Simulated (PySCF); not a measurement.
Compound: C4H5F3OS.
Geometry (PBE0-D3(BJ)/def2-SVP, Å), atoms numbered from 1 in this order:
```
atom  x, y, z in Å
C1    -2.1794   -0.4621   -0.2238
C2    -1.3722    0.8174   -0.3147
S3     0.2827    0.5829   -1.0276
C4     1.1068    0.0040    0.4160
O5     0.6105   -0.1573    1.4956
C6     2.6138   -0.2614    0.1838
F7     3.1290   -0.9118    1.2092
F8     3.2624    0.8917    0.0383
F9     2.8001   -0.9800   -0.9209
H10   -1.6995   -1.1784    0.4576
H11   -2.2942   -0.9367   -1.2091
H12   -3.1841   -0.2426    0.1706
H13   -1.8483    1.5603   -0.9719
H14   -1.2286    1.2768    0.6744
```

Linear response at B3LYP/def2-SVPD (PySCF, frozen core in the response, non-relativistic).

Static isotropic polarisability: 76.28 au (11.30 Å³), principal values 61.2, 75.2, 92.4 au.

What is the polarisability at 1064 nm and at the sodium D line?

76.92 au at 1064 nm (+0.8 %), 78.47 au at 589.3 nm (+2.9 %). The rise at 589.3 nm is 3.41 times that at 1064 nm; a pure ω² law gives 3.26. The lowest singlet lies at 270 nm, shorter than both wavelengths.

What is the isotropic C6 coefficient between two such molecules, C6 = (3/π)∫α(iω)² dω?

2576 au (Eh·bohr⁶) by a ten-point quadrature over imaginary frequencies, which is 1540 eV·Å⁶ or 149 J·nm⁶/mol.

Which effective excitation energy ω̄ makes London's formula C6 = (3/4)α²ω̄ exact here?

ω̄ = 4·C6/(3α²) = 0.590 Eh = 16.1 eV. A one-pole form α(ω) = α/(1 − ω²/ω̄²) fitted to the 1064 nm value gives 12.7 eV. London's choice of the ionisation energy (10.11 eV, ΔSCF at the same level) gives C6 = 1620 au, 37 % too low.

What molar refraction at the D line follows from R = (4π/3)·N_A·α′, with α′ the polarisability volume?

α′ = 11.63 Å³ gives R = 29.33 cm³/mol, for isolated, non-vibrating species.

What three-body coefficient follows from the one-pole estimate C9 = (3/4)·α·C6?

147000 au. This is an estimate from the two numbers above, not a computed integral.

The lowest 6 singlets have (eV, f): 4.59, 0.000; 5.34, 0.088; 6.18, 0.001; 6.73, 0.001; 7.08, 0.076; 7.28, 0.039. What share of the static polarisability do they carry in the sum over states α = Σ f/ω²?

4.00 au, 5.2 % of α; the largest term, 2.30 au, is that of the state at 5.34 eV. Their oscillator strengths add up to 0.21. Higher states carry the rest.

How anisotropic is the static polarisability, by Δα² = ½[(α1 − α2)² + (α2 − α3)² + (α3 − α1)²]?

Δα = 27.0 au, or 0.35 of the isotropic value.

What n − 1 at the D line would an ideal gas of it have at 273.15 K and 1 atm (2.6868 × 10¹⁹ cm⁻³), by n − 1 = 2π·N·α′?

19.63 × 10⁻⁴, a formal value whether or not that pressure can be reached.

How many electrons N does the Slater–Kirkwood formula C6 = (3/4)·√N·α^(3/2) need to give this C6?

N = (4·C6/3)²/α³ = 26.6; the species has 80 electrons in all.

On one thread of an Arm Neoverse V1, on a shared host, this took 54 s wall. This is the whole response run at B3LYP/def2-SVPD, SCF included.

One conformer stands for the species.
